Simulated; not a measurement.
Results of a calculation; reference values are marked as such.
U II, 91 electrons, occupied as [Rn] 5f2 6d2 7p1 (not the ground configuration). Level of theory: Dirac Kohn-Sham, BLYP, spin-unpolarised, spherical densities, point nucleus; open shells fill j = l - 1/2 first (a radial shooting solver on a logarithmic mesh with Libxc functionals).

Unscreened Slater integrals over Kohn-Sham orbitals (cm^-1). Large and small components are both included. Empty in this configuration: 5f7/2.

integral,value
"F0(7p1/2,7p1/2)",44647
"F0(7p1/2,6d3/2)",52325
"G1(7p1/2,6d3/2)",15888
"F0(7p1/2,5f5/2)",56861
"G2(7p1/2,5f5/2)",3084.2
"F0(7p1/2,6p3/2)",55393
"G2(7p1/2,6p3/2)",3683.3
"F0(7p1/2,5f7/2)",56744
"G4(7p1/2,5f7/2)",2885.4
"F0(6d3/2,6d3/2)",72860
"F2(6d3/2,6d3/2)",38358
"F0(6d3/2,5f5/2)",89275
"F2(6d3/2,5f5/2)",31204
"G1(6d3/2,5f5/2)",20095
"G3(6d3/2,5f5/2)",14670
"F0(6d3/2,6p3/2)",84608
"F2(6d3/2,6p3/2)",40804
"G1(6d3/2,6p3/2)",46190
"G3(6d3/2,6p3/2)",28816
"F0(6d3/2,5f7/2)",88876
"F2(6d3/2,5f7/2)",31736
"G3(6d3/2,5f7/2)",15403
"G5(6d3/2,5f7/2)",11450
"F0(5f5/2,5f5/2)",145040
"F2(5f5/2,5f5/2)",71466
"F4(5f5/2,5f5/2)",46321
"F0(5f5/2,6p3/2)",118920
"F2(5f5/2,6p3/2)",53652
"G2(5f5/2,6p3/2)",36711
"G4(5f5/2,6p3/2)",26924
"F0(5f5/2,5f7/2)",143200
"F2(5f5/2,5f7/2)",70456
"F4(5f5/2,5f7/2)",45630
"G2(5f5/2,5f7/2)",70383
"G4(5f5/2,5f7/2)",45592
"G6(5f5/2,5f7/2)",33323
"F0(6p3/2,6p3/2)",106730
"F2(6p3/2,6p3/2)",58332
"F0(6p3/2,5f7/2)",117990
"F2(6p3/2,5f7/2)",53865
"G2(6p3/2,5f7/2)",37758
"G4(6p3/2,5f7/2)",27546
"F0(5f7/2,5f7/2)",141430
"F2(5f7/2,5f7/2)",69523
"F4(5f7/2,5f7/2)",45001
"F6(5f7/2,5f7/2)",32879

The calculation behind this needed 0.3 s (wall time) on one thread (processor not recorded).
